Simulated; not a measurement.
Consider the ligand exchange at a B–O bond: `FCOB[SiH3]` + `C[SeH]` → `C[Se]B[SiH3]` + `OCF`.

Program: an electronic-structure code. Geometries: PBE0-D4/def2-TZVP. ΔE: electronic, gas phase. CCSD(T)/CBS is the MP2 limit (def2-TZVPP, def2-QZVPP) plus CCSD(T) − MP2 in def2-TZVPP, frozen cores. For Se outer-core shells are correlated without core-valence functions, which leaves a few kJ/mol of doubt a bond. Scalar relativity is left out up to krypton. Each species was taken in one conformer, which may not be the lowest.

| species | CCSD(T)/CBS(def2) energy (Eh) |
| --- | --- |
| `FCOB[SiH3]` | -530.50561 |
| `C[SeH]` | -2441.15625 |
| `C[Se]B[SiH3]` | -2756.84434 |
| `OCF` | -214.81254 |

(1) Work out ΔE.

Largest T1 diagnostic among the species: 0.014.

## Answers

(1) ΔE = (-2756.84434) + (-214.81254) − (-530.50561) − (-2441.15625) = 0.00498 Eh = +13.1 kJ/mol.

From PBE to PBE0 (25 % exact exchange), in def2-TZVPP and without D4, ΔE moves by +3.5 kJ/mol. In def2-TZVPP, CCSD(T) changes the Hartree–Fock value by −21.7 kJ/mol (the triples alone add −4.1 kJ/mol) and MP2 changes it by −27.8 kJ/mol.

Wall-clock times of runs on species here (6 to 11 atoms): PBE0-D4/def2-TZVPP single point (4 runs), 0.9 to 3.5 s each; PBE0-D4/def2-TZVP vibrational analysis (4 runs), 24 s to 3.3 min each. They ran on 2 to 4 threads of AMD EPYC 7R43 or virtual AMD Turin (where recorded). Some hosts were shared with other jobs. The program was a development build.
